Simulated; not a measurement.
```yaml
crystal:
  periodic: [false, false, false]
  atoms:
    - {symbol: Hf, position_ang: [-0.025075, -0.025520, 0.025298]}
    - {symbol: O, position_ang: [0.808674, -1.490208, 0.858439]}
    - {symbol: O, position_ang: [1.058972, 1.089427, -1.075589]}
    - {symbol: O, position_ang: [-1.842561, 0.426300, 0.191852]}
basis:
  gaussian: {orbitals: def2-SVPD}
total_charge: -1
magnetization: {spin_polarized: true, initial_magnetization: 1}
hamiltonian: {xc: {name: PBE1PBE}, dispersion: d4, pseudopotentials: {relativity: scalar}}
scf: {omitted_lower_state_checks: [starts]}
```

```sh
$ dft run in.yaml --threads 4 --pin off --events-out ev --progress --plain --max-ram 3916MiB
```

(1) Predict how the program answers.

## Answers

(1) The input was rejected before any iteration. The method's name isn't one that the program takes here.
```
Error: YAML parse error: error: line 12 column 19: hamiltonian.xc: no functional is named "PBE1PBE"; the names, which are not case-sensitive, are SVWN5, SPW92, PBE, PBE0, PBEsol, revPBE, revPBE0, RPBE, rPW86-PBE, HSE06, wPBEh, LC-wPBE, HISS, HF, BLYP, B3LYP, B3LYP5, BHLYP, CAM-B3LYP, r2SCAN, r2SCANh, r2SCAN0, r2SCAN50, B97, wB97, wB97X, wB97X-V, B97M-V, wB97M-V, B2PLYP, B2GP-PLYP, PBE0-DH, PBE-QIDH
10 | total_charge: -1
11 | magnetization: {spin_polarized: true, initial_magnetization: 1}
12 | hamiltonian: {xc: {name: PBE1PBE}, dispersion: d4, pseudopotentials: {relativity: s…
13 | scf: {omitted_lower_state_checks: [starts]}
```

Cost: the run behind this (4 atoms in its input) lasted 0.05 s of wall time on 4 threads of Arm Neoverse V2. The host was shared, so the time is rough. The program was a development build.
